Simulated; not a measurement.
Reactions of `O[Si](S)(Cl)Br`.

Gas-phase electronic energies from the program, PBE0-D4/def2-TZVP geometries. CBS: MP2 limit from def2 TZ/QZ plus the TZ coupled-cluster correction, frozen cores. This one scheme is used for every species. For Br, Ga outer-core shells are correlated without core-valence functions, which leaves a few kJ/mol of doubt a bond. Scalar relativity is left out up to krypton. One conformer a species, not always the lowest.

(1) Order these by ΔE at CCSD(T)/CBS, lowest first. (Estimate.)
A. `O[Si](S)(Cl)Br` + HBr → `O[Si](Cl)(Br)Br` + H₂S
B. `O[Si](S)(Cl)Br` + `C[O][Ga]([SH])[Br]` → `S[Si](S)(Cl)Br` + `C[O][Ga]([OH])[Br]`
C. `O[Si](S)(Cl)Br` → `ClBr` + `O[Si]S`
D. `O[Si](S)(Cl)Br` + H₂S → `O[Si](S)(S)Cl` + HBr
E. `O[Si](S)(Cl)Br` + NH₃ → `N[Si](O)(Cl)Br` + H₂S
F. `O[Si](S)(Cl)Br` + `CB1C=C1` → `C[Si](O)(S)Cl` + `BrB1C=C1`
G. `O[Si](S)(Cl)Br` + H–F → `O[Si](F)(Cl)Br` + H₂S
H. `O[Si](S)(Cl)Br` + SiH₄ → `O[Si]([SiH3])(S)Cl` + HBr

Largest T1 diagnostic: 0.015, for `O[Si]S`.

Answers

(1) G (-81.8 kJ/mol), A (-29.4 kJ/mol), E (-9.6 kJ/mol), F (+13.1 kJ/mol), D (+29.3 kJ/mol), B (+85.1 kJ/mol), H (+94.8 kJ/mol), C (+474.2 kJ/mol).

Wall times of runs on species here: PBE0-D4/def2-TZVP vibrational analysis (18 runs), 1.2 s to 9.2 min each. They ran on 2 to 4 threads of various AMD EPYC, Arm Neoverse and Intel Xeon processors (where recorded), plus one NVIDIA H100 GPU for 3 of the runs. Some shared hosts and GPUs; development build.
